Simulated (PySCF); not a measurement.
HO3W (SMILES [O]=[W](=[O])[OH]), doublet, geometry from GFN2-xTB (such geometries of metal compounds can be far from the true shape) (the multiplicity is a formal guess) (core potentials on W).

Input for PySCF:
```python
from pyscf import gto, scf, dft

mol = gto.Mole()
mol.atom = '''
    W     0.014561   -0.017142    0.012853
    O     1.583558   -0.431956   -0.475748
    O    -0.526984   -0.811941    1.408410
    O    -0.998428    1.175441   -0.881335
    H    -1.542666    1.816169   -1.361747
'''
mol.basis = 'def2-sv(p)'
mol.ecp = {'W': 'def2-sv(p)'}
mol.charge = 0
mol.spin = 1
mol.verbose = 5
mol.build()

mf = dft.UKS(mol)
mf.xc = 'm062x'
mf.kernel()
mf.analyze()
```

### Question
Give the total energy at the level M062X/def2-SV(P) (PySCF).

### Answer
-293.0085 Eh

### Question
What is the computed number of basis functions (M062X/def2-SV(P))?

### Answer
69

### Question
Estimate the nuclear repulsion energy that M062X/def2-SV(P) returns for this input.

### Answer
145.9528 Eh

### Question
What <S^2> does M062X/def2-SV(P) give?

### Answer
0.764

### Question
What is the computed dipole moment (M062X/def2-SV(P))?

### Answer
4.89 D

These values belong to the state on which the SCF converged, which isn't shown to be the lowest.
